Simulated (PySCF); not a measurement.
**A survey of 29Si NMR shifts**

Calculated, not measured (PySCF 2.14): structure optimised with GFN2-xTB, GIAO PBE0/pcSseg-1 shieldings. One averaged value for each set of equivalent atoms, one conformer, no solvent model, no relativistic terms.

Shieldings were converted by a linear fit to measured shifts: 29Si (scatter 8.9 ppm rms, 25.8 ppm with the 6 outliers that the fit left out vs TMS, solution or neat liquid). A few per cent of atoms miss by over 2 rms, more outside the fitted compound classes.

(1) Give the 29Si shifts of `N#C[Si@@H]1CC[C@H](Cl)[SiH2]C1`, `C[C@@H](CF)C[SiH2]Cl`.

(2) Order these by 29Si shift, lowest first.
A. CC[C@H](CCl)[SiH2]F
B. N#C[Si](N)(N)C#N
C. C=N[Si@](N)(P)CC#N
D. C/C(=C/[SiH3])C(Cl)Cl
E. C=CCN(C)[Si@H](O)C=C

## Answers

(1) 
```tsv
compound	environment	δ (ppm)
[N:1]#[C:2][Si@@H:3]1[CH2:4][CH2:5][C@H:6]([Cl:7])[SiH2:8][CH2:9]1	Si8: silicon bonded to 2 C, 2 H, in a 6-membered ring	-39.8
[N:1]#[C:2][Si@@H:3]1[CH2:4][CH2:5][C@H:6]([Cl:7])[SiH2:8][CH2:9]1	Si3: silicon bonded to 3 C, H, in a 6-membered ring	-45.9
C[C@@H](CF)C[SiH2]Cl	silicon bonded to C, Cl, 2 H	-19.3
```

(2) D (-81.7 ppm, silicon bonded to C, 3 H), B (-71.4 ppm, silicon bonded to 2 C, 2 N), E (-28.9 ppm, silicon bonded to C, N, O, H), C (-20.5 ppm, silicon bonded to C, 2 N, P), A (-1.6 ppm, silicon bonded to C, F, 2 H).

Cost: 7 timed runs behind this (PBE0/pcSseg-1 NMR shielding; inputs of 11 to 22 atoms) took 16 to 92 s of wall time each (median 48 s), on one thread of various Arm Neoverse processors. The hosts were shared, so the times are rough.
